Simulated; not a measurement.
Born–Oppenheimer molecular dynamics of C₂H₄AlBClF (10 atoms, charge 0, multiplicity 1). It starts from a relaxed structure.

These are results of RKS BHLYP-D4/STO-3G, not measurements.

```json
{
  "ensemble": "NVE (velocity Verlet)",
  "time step": "2.5 fs",
  "steps asked": "40",
  "starting velocities drawn for": "300 K",
  "seed": "688487"
}
```

First frame:

```xyz
10
Properties=species:S:1:pos:R:3
C -0.082 -1.160 0.187
C 0.150 0.341 0.529
Cl 0.813 0.461 2.242
Al 0.486 0.839 -1.327
B -0.856 1.340 -0.056
F -1.482 2.351 0.478
H 0.826 -1.749 0.342
H -0.395 -1.298 -0.861
H -0.875 -1.599 0.800
H 1.499 0.423 -2.332
```

**Question.** What does the run give?

**Answer.** All steps were run.

```json
{
 "steps done": "40",
 "time covered": "100 fs",
 "mean temperature over the second half": "26184 K",
 "spread of the potential energy over the second half": "113.1 meV per atom",
 "mean potential energy of the second half above the start": "1254.8 meV per atom"
}
```

The conserved energy changed by up to 4000 meV per atom, so the integration failed: the time step of 2.5 fs is too long for the fastest motions that this run met, and the later frames carry no physical meaning.

**Question.** What happens to the structure?

**Answer.** Parted: C1–H7 1.09 → 40.48 Å, C1–H8 1.10 → 3.81 Å. Joined: Al4–H8 2.36 → 1.77 Å. It ends as C2H3AlBClF + H. Pairs count as bonded within 1.25 times the sum of covalent radii (0.12 Å more for H–H). This is one draw of velocities; another would differ in detail.

**Question.** How do temperature and energy run in time?

**Answer.** 
```
time (fs)  T (K)  potential energy less start (eV)  conserved less start (meV/atom)
      0.0    300                             0.000                             0.00
      7.5    178                             0.194                             6.73
     15.0    201                             0.408                            30.59
     22.5    380                             1.071                           115.35
     30.0    189                             0.441                            32.55
     37.5    636                             1.535                           188.22
     45.0   5755                             4.755                          1039.57
     52.5  26650                            10.397                          3764.59
     60.0  25991                            11.382                          3794.88
     67.5  26714                            12.750                          4006.37
     75.0  26217                            13.176                          3997.62
     82.5  26097                            13.326                          4000.23
     90.0  25971                            13.445                          3999.15
     97.5  25907                            13.615                          4009.47
```

Run time: 75 s on 1 thread of Arm Neoverse V2 (shared host), peak memory 0.096 GiB.
